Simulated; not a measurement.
Start from `CB[Te]C` and change one atom or group to get `CB[Te][AlH2]`.

PBE0-D4/def2-TZVP geometries, multiplicity 1. Each molecule was computed in one conformer, which needn't be the lowest.

Elements past krypton have def2 core potentials.

| property | `CB[Te]C` |
| --- | --- |
| HOMO–LUMO gap (PBE/def2-TZVPP) / eV | 3.70 |
| LUMO energy (PBE/def2-TZVPP) / eV | -1.87 |
| HOMO energy (PBE/def2-TZVPP) / eV | -5.57 |
| HOMO energy (B3LYP/def2-TZVPP) / eV | -6.30 |
| LUMO energy (ωB97M-V/def2-TZVPP) / eV | 0.86 |
| HOMO–LUMO gap (B3LYP/def2-TZVPP) / eV | 5.12 |

Q: Give the same properties after the change, and the shifts. (An estimate is asked.)

A: Computed: 
| property | `CB[Te][AlH2]` | shift |
| --- | --- | --- |
| HOMO–LUMO gap (PBE/def2-TZVPP) / eV | 3.41 | -0.29 |
| LUMO energy (PBE/def2-TZVPP) / eV | -2.74 | -0.87 |
| HOMO energy (PBE/def2-TZVPP) / eV | -6.15 | -0.58 |
| HOMO energy (B3LYP/def2-TZVPP) / eV | -6.82 | -0.52 |
| LUMO energy (ωB97M-V/def2-TZVPP) / eV | -0.26 | -1.12 |
| HOMO–LUMO gap (B3LYP/def2-TZVPP) / eV | 4.72 | -0.40 |

With PBE0 the HOMO falls by 0.54 eV and the LUMO falls by 0.94 eV, so the gap narrows by about 0.40 eV. PBE moves the HOMO by -0.58 eV and ωB97M-V by -0.47 eV.

B3LYP here is the variant with VWN-RPA as its local correlation; programs differ in this.

Spin–orbit coupling is left out; it splits and shifts lone-pair levels of the heavy atoms by tenths of an eV.

Positive LUMOs are unbound, so they and the gaps depend on the basis.

Wall times of runs on species here (10 to 11 atoms): PBE0-D4/def2-TZVPP single point (2 runs), 2.7 to 3.3 s each; B97M-V/def2-TZVPP single point, 10 s; wB97M-V/def2-TZVPP single point (2 runs), 11 to 14 s each; PBE0-D4/def2-TZVP relaxation (2 runs), 23 to 28 s each; PBE0-D4/def2-TZVP vibrational analysis, 2.7 min. They ran on 4 threads of Arm Neoverse V1 (where recorded). Some hosts were shared, and the program was a development build.
